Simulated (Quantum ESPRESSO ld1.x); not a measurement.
Values are calculated unless marked as measured or tabulated.
Fr LVII, configuration [Ar] 3d10 4s2 4p1 (the NIST ground configuration). Code: ld1.x of Quantum ESPRESSO 7.5. Model: non-relativistic Kohn-Sham, LDA (Slater exchange, VWN5 correlation), spin-unpolarised, spherical densities, point nucleus; relativity is left out, which matters for an element this heavy.

Unscreened Slater integrals over Kohn-Sham orbitals (hartree).

\begin{tabular}{lr}
integral & value \\ \hline
F0(4p,4p) & 2.6653 \\
F2(4p,4p) & 1.3844 \\
F0(4p,4s) & 2.6408 \\
G1(4p,4s) & 1.7622 \\
F0(4p,3d) & 3.3789 \\
F2(4p,3d) & 0.98399 \\
G1(4p,3d) & 0.31802 \\
G3(4p,3d) & 0.32280 \\
F0(4p,3p) & 3.2925 \\
F2(4p,3p) & 1.0765 \\
G0(4p,3p) & 0.28734 \\
G2(4p,3p) & 0.34899 \\
F0(4p,3s) & 3.2490 \\
G1(4p,3s) & 0.28575 \\
F0(4s,4s) & 2.6193 \\
F0(4s,3d) & 3.3131 \\
G2(4s,3d) & 0.29852 \\
F0(4s,3p) & 3.2324 \\
G1(4s,3p) & 0.33693 \\
F0(4s,3s) & 3.1962 \\
G0(4s,3s) & 0.25313 \\
F0(3d,3d) & 6.1794 \\
F2(3d,3d) & 3.1928 \\
F4(3d,3d) & 2.0647 \\
F0(3d,3p) & 5.6357 \\
F2(3d,3p) & 2.6913 \\
G1(3d,3p) & 2.7963 \\
G3(3d,3p) & 1.8883 \\
F0(3d,3s) & 5.4420 \\
G2(3d,3s) & 1.9740 \\
F0(3p,3p) & 5.3161 \\
F2(3p,3p) & 2.6825 \\
F0(3p,3s) & 5.1565 \\
G1(3p,3s) & 3.2934 \\
F0(3s,3s) & 5.0274 \\
\end{tabular}

Derived for the open shells (J is the average intra-shell exchange parameter used in DFT+U). 4p: J = F2/5 = 0.2769 hartree.

Run time: the calculation behind this took 0.93 s of wall time on one thread (processor not recorded).
